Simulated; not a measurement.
Two structures of CH8MgOSi, singlet, reached by relaxing down either side of one saddle point (PBE0-D4/def2-TZVP). Energies are electronic, without zero-point energy. Program: an electronic-structure code. Basis: def2-TZVPP and def2-QZVPP. Cores are frozen in the correlated methods. The outer core shell of Li, Na, Mg and K is correlated. The def2 sets are not built for correlating such inner shells, so the correlated values are less sure here. Extrapolation: Hartree–Fock as exp(−7.88 √X), correlation as X^−2.97. First:

Mg1  (0.791, -1.371, -0.459)
H2  (1.206, -1.932, -2.053)
C3  (0.648, -1.357, 1.633)
H4  (-0.024, 0.294, -2.164)
O5  (-0.135, 0.384, -1.211)
Si6  (-0.925, 1.736, -0.602)
H7  (1.151, -0.487, 2.074)
H8  (-0.394, -1.316, 1.974)
H9  (1.093, -2.243, 2.098)
H10  (-0.913, 1.554, 0.862)
H11  (-2.306, 1.780, -1.141)
H12  (-0.191, 2.957, -1.011)
(Å)

Second:

```xyz
12
angstrom
Mg 0.2686 -0.3696 0.5740
H 0.6030 -1.6879 -1.4884
C 1.1608 -1.8251 1.7442
H 0.2603 -1.0701 -1.7470
O -0.5359 1.0095 -0.2686
Si -1.2563 2.2517 -0.9928
H 2.1994 -1.9998 1.4453
H 1.1716 -1.5528 2.8038
H 0.6370 -2.7829 1.6624
H -2.6417 2.4664 -0.4771
H -1.3633 2.0351 -2.4683
H -0.5036 3.5255 -0.7874
```

Problem. Which bonds change from the first to the second?

Solution. CH₄Mg ([CH3][MgH]) + SiH₄O ([OH][SiH3]) → CH₆MgOSi ([CH3][Mg][O][SiH3]) + H₂; bonds formed: H2–H4; dative contacts that become bonds: Mg1–O5; bonds broken: Mg1–H2, H4–O5.

Problem. Give the saddle point's structure and its height above each. (An estimate is asked for; the value comes from the calculation.)

Solution. The calculation gives: 0.136 eV above the first and 1.099 eV above the second (CCSD(T) at an estimated basis limit (MP2 extrapolated from triple and quadruple zeta, plus CCSD(T) − MP2 in triple zeta)).
| atom | x (Å) | y (Å) | z (Å) |
| --- | --- | --- | --- |
| Mg1 | 0.5993 | -0.9828 | 0.0119 |
| H2 | 0.7397 | -1.0287 | -1.8457 |
| C3 | 1.0105 | -1.8247 | 1.8636 |
| H4 | 0.1322 | -0.0515 | -1.5872 |
| O5 | -0.3190 | 0.6030 | -0.7898 |
| Si6 | -1.1671 | 1.9987 | -1.0360 |
| H7 | 2.0073 | -1.5483 | 2.2232 |
| H8 | 0.2942 | -1.4969 | 2.6245 |
| H9 | 0.9741 | -2.9188 | 1.8356 |
| H10 | -1.7324 | 2.4234 | 0.2692 |
| H11 | -2.2655 | 1.7633 | -2.0081 |
| H12 | -0.2735 | 3.0631 | -1.5611 |

T1 diagnostic: at most 0.011.

Labels in which every atom is bracketed show which atoms are joined, not bond orders.

For scale, one of the runs: CCSD(T)/def2-TZVPP, 248 basis functions, launched by `dft run in.yaml --threads 4 --pin off --events-out ev --progress --plain --max-ram 9574MiB`. The run took 2.7 min on 4 CPU threads of an Arm Neoverse V1 (shared host), with 5.4 GiB of host memory at its peak.
